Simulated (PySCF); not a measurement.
C$_{7}$H$_{15}$, charge +1, singlet, geometry from GFN2-xTB (a state made from the parent by changing its charge). Base run: PySCF with DF-BLYP/6-31G.

Here is a job for PySCF.
```python
from pyscf import gto, scf, dft

mol = gto.Mole()
mol.atom = '''
    C     2.931565   -0.831854    1.012515
    C     2.268849   -0.231979   -0.224895
    C     1.259533    0.769748    0.005730
    C     0.105914    0.973370   -0.808862
    C    -0.862020    0.071679    0.059210
    C    -2.281728    0.220664   -0.507620
    C    -3.222098   -0.677306    0.283782
    H     2.231505   -1.480141    1.533690
    H     3.264799   -0.059365    1.700192
    H     3.791912   -1.427700    0.724147
    H     1.956207   -0.994912   -0.943763
    H     3.043385    0.361717   -0.751536
    H     1.356300    1.368496    0.907536
    H    -0.287790    1.987255   -0.807676
    H     0.165354    0.564567   -1.815062
    H    -0.866288    0.384960    1.103522
    H    -0.553495   -0.971400    0.000110
    H    -2.606035    1.258155   -0.429920
    H    -2.289334   -0.065446   -1.559404
    H    -3.250163   -0.395039    1.332890
    H    -4.225840   -0.575451   -0.122350
    H    -2.930606   -1.721630    0.208463
'''
mol.basis = '6-31g'
mol.charge = 1
mol.spin = 0
mol.verbose = 5
mol.build()

mf = dft.RKS(mol)
mf.xc = 'blyp'
mf = mf.density_fit(auxbasis='def2-universal-jkfit')
mf.kernel()
mf.analyze()
```

Each row names what was changed in the base input (with any setting that the change needs).

```csv
change,E (Eh),HOMO (eV),HOMO-LUMO gap (eV),core-seconds (rough)
base,-275.23301,-11.90,3.17,20
functional = scan,-275.26396,-12.36,3.59,30
functional = lc_wpbe,-275.23113,-16.11,10.21,20
functional = m06,-275.18661,-13.34,5.42,20
"functional = pw91,pw91",-275.27557,-12.04,3.09,20
functional = m062x,-275.25452,-14.64,7.47,20
functional = tpssh,-275.44123,-12.77,4.29,20
functional = pw6b95,-275.76105,-13.51,5.51,10
functional = mn12l,-275.05711,-12.42,4.00,30
functional = pbe0; dispersion = d4,-275.07601,-13.38,5.33,10
functional = tpss,-275.46764,-12.24,3.44,30
functional = mn15,-275.02052,-14.07,6.56,20
functional = hf,-273.41791,-16.53,12.59,1
```

Absolute energies of different levels of theory aren't comparable as measures of quality.
